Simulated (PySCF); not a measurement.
This PySCF input asks for the NMR shieldings of SMILES Br[Si@@H](C)F, CH4BrFSi; the geometry comes from GFN2-xTB.

```python
import basis_set_exchange as bse
import numpy as np
from pyscf import gto, dft
from pyscf.prop import nmr

atoms = """
C    -1.040838   -0.028807    0.005336
Si    0.825970    0.179313   -0.101171
F     1.335899    0.977945    1.193608
Br    1.811029   -1.789794    0.027120
H    -1.540485    0.935978   -0.000519
H    -1.326076   -0.543830    0.920940
H    -1.424864   -0.606737   -0.830588
H     1.368421    0.885343   -1.239291
"""
names = dict.fromkeys(["C", "Si", "F", "Br", "H"], "pcSseg-1")
basis = {el: gto.basis.parse(bse.get_basis(n, elements=[el], fmt="nwchem")) for el, n in names.items()}
mol = gto.M(atom=atoms, basis=basis, charge=0, verbose=0)
mf = dft.RKS(mol, xc="PBE0")
mf.grids.level = 2
mf.grids.alignment = dft.numint.BLKSIZE   # the property module wants whole blocks of grid points
mf.conv_tol = 1e-9
mf.kernel()

calc = nmr.RKS(mf)   # GIAO
C = mf.mo_coeff
Co = C[:, mf.mo_occ > 0]
resp = mf.gen_response(singlet=True, hermi=2)
def vind(x):   # induced exchange potential for any number of trial vectors
    d = np.einsum("pi,xij,qj->xpq", C, 2 * x.reshape(-1, C.shape[1], Co.shape[1]), Co, optimize=True)
    return np.einsum("xpq,pi,qj->xij", resp(d - d.transpose(0, 2, 1)), C, Co, optimize=True).ravel()
mo1, _ = nmr.rhf.solve_mo1(calc, with_cphf=vind)
sigma = calc.kernel(mo1)
for i, s in enumerate(sigma):   # ppm
    w = np.linalg.eigvalsh((s + s.T) / 2)
    print("%2d %-2s iso %8.1f  s11 %8.1f  s22 %8.1f  s33 %8.1f" % (i, mol.atom_pure_symbol(i), w.mean(), *w))
```

Task: What are the results?

Result: 
```
 0 C  iso    181.0  s11    170.3  s22    176.8  s33    195.8
 1 Si iso    322.0  s11    285.0  s22    325.5  s33    355.4
 2 F  iso    330.9  s11    285.6  s22    331.2  s33    375.8
 3 Br iso   2533.0  s11   2180.7  s22   2582.0  s33   2836.2
 4 H  iso     31.0  s11     26.5  s22     27.6  s33     38.9
 5 H  iso     30.7  s11     26.5  s22     29.2  s33     36.5
 6 H  iso     31.3  s11     26.7  s22     29.4  s33     37.6
 7 H  iso     25.9  s11     22.0  s22     23.6  s33     32.1
```

These numbers come from an equivalent density-fitted implementation of the same equations, which agrees with the script to about 0.01 ppm for H and up to a few tenths of a ppm for heavy atoms, so last digits may differ.

Relativistic effects, spin–orbit coupling among them, are left out; they matter for Br and for the light atoms bonded to it.

Size and cost of the density-fitted run: 119 basis functions, 9.3 s wall time on 1 thread of an Arm Neoverse V1, shared host; peak memory 0.55 GiB.
